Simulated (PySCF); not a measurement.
C5H10NOPSi.
Bonds: C1–N2, N2–C3, N2–C4, C4–O5 (aromatic), O5–C6 (aromatic), C6–C7 (aromatic), C7–Si8, C7–P9 (aromatic), C4–P9 (aromatic). Hydrogens: H10, H11, H12 on C1; H13, H14, H15 on C3; H16 on C6; H17, H18, H19 on Si8.

Level of theory: PySCF, PBE0-D3(BJ)/def2-SVP geometry optimisation, gas phase.

(1) Give the optimised bond lengths and angles.

Answers

(1) 
```json
{"bond": "C1–N2, N2–C3", "length (Å)": "1.441"}
{"bond": "N2–C4", "length (Å)": "1.356"}
{"bond": "C4–O5", "length (Å)": "1.342"}
{"bond": "O5–C6", "length (Å)": "1.360"}
{"bond": "C6–C7", "length (Å)": "1.354"}
{"bond": "C7–Si8", "length (Å)": "1.862"}
{"bond": "C7–P9", "length (Å)": "1.804"}
{"bond": "C4–P9", "length (Å)": "1.748"}
{"bond": "C1–H10, C3–H13", "length (Å)": "1.107"}
{"bond": "C1–H11 and 3 like bonds", "length (Å)": "1.099"}
{"bond": "C6–H16", "length (Å)": "1.089"}
{"bond": "Si8–H17, Si8–H18, Si8–H19", "length (Å)": "1.495"}
```

Bonds in one row agree within 0.01 Å and their mean is given. A selection of angles:
```json
{"angle": "N2–C1–H10", "degrees": "112.2"}
{"angle": "N2–C1–H11", "degrees": "110.0"}
{"angle": "H10–C1–H11", "degrees": "108.4"}
{"angle": "C1–N2–C3", "degrees": "118.2"}
{"angle": "C1–N2–C4", "degrees": "121.3"}
{"angle": "C3–N2–C4", "degrees": "116.8"}
{"angle": "H13–C3–H14", "degrees": "108.8"}
{"angle": "N2–C4–O5", "degrees": "115.6"}
{"angle": "N2–C4–P9", "degrees": "129.5"}
{"angle": "O5–C4–P9", "degrees": "115.0"}
{"angle": "C4–O5–C6", "degrees": "111.8"}
{"angle": "O5–C6–C7", "degrees": "115.7"}
{"angle": "O5–C6–H16", "degrees": "113.4"}
{"angle": "C7–C6–H16", "degrees": "130.9"}
{"angle": "C6–C7–Si8", "degrees": "123.2"}
{"angle": "C6–C7–P9", "degrees": "110.4"}
{"angle": "Si8–C7–P9", "degrees": "126.4"}
{"angle": "C7–Si8–H17", "degrees": "111.2"}
{"angle": "C7–Si8–H19", "degrees": "108.8"}
{"angle": "H17–Si8–H18", "degrees": "107.9"}
{"angle": "H17–Si8–H19", "degrees": "108.9"}
{"angle": "C4–P9–C7", "degrees": "87.1"}
```

Dihedral angles: C1–N2–C4–O5 18° (synperiplanar). The mirror-image conformer, all signs reversed, is as good.

The 5-membered ring C4–O5–C6–C7–P9 has internal angles of 87.1° to 115.7°; it is planar, 0.01 Å rms from its mean plane, widest ring torsion 1°. N2 (aniline-type nitrogen) is almost planar (angles 121.3°, 118.2° and 116.8°, sum 356.4°, 0.16 Å off the plane of its three neighbours). The 3 C–N bonds span 1.356 Å (N2–C4, drawn single) to 1.443 Å (C1–N2, drawn single), a spread of 0.087 Å. O5 (furan-type oxygen) is bent (angle 111.8°). The 2 C–P bonds span 1.748 Å (C4–P9, aromatic) to 1.804 Å (C7–P9, aromatic), a spread of 0.056 Å. Si8 (SiH3 silicon) is tetrahedral (angles from 107.9° to 111.2°). Of the pairs four or more bonds apart, O5···H11 is among the closest relative to their van der Waals radii: 2.30 Å, 85 % of the sum of Bondi's values.

Point group: C1 (no symmetry element, even within 0.4 Å). Not checked by PBE0-D3(BJ)/def2-SVP frequencies.

Time and hardware: the PBE0-D3(BJ)/def2-SVP geometry optimisation behind this (19 atoms in its input) took 3.3 min of wall time on one thread of Intel Xeon Platinum 8488C, with a peak memory of 0.81 GiB. The host was shared, so the time is rough.
